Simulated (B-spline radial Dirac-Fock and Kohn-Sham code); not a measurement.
**Neutral radon: differential elastic cross section for electrons at 37.6 keV**

The computed values come from a B-spline atomic structure program: relativistic (Dirac) partial waves in the static field of the Dirac-Fock atom with Furness-McCarthy exchange, without polarisation or absorption potentials.

```
θ (°)  dσ/dΩ (Å²/sr)  Sherman function
    0            151             0.000
  0.5            126             0.000
    1           79.7             0.000
    2           24.9             0.000
    4           4.27             0.000
    8          0.551             0.000
   12          0.156            -0.001
   16         0.0649            -0.003
   24         0.0180            -0.001
   32        0.00685             0.015
   45        0.00222             0.067
   60       0.000922             0.079
   75       0.000515            -0.034
   90       0.000355            -0.213
  105       0.000285            -0.351
  120       0.000254            -0.392
  135       0.000241            -0.347
  150       0.000237            -0.250
  165       0.000236            -0.129
  180       0.000235             0.000
```

The total elastic cross section is 0.468 Å², the first transport cross section 0.00735 Å² and the second, weighted with (3/2) sin²θ, 0.0143 Å². The mean deflection is ⟨1 − cos θ⟩ = 0.0157, and 0.36 % of the collisions scatter beyond 90°.
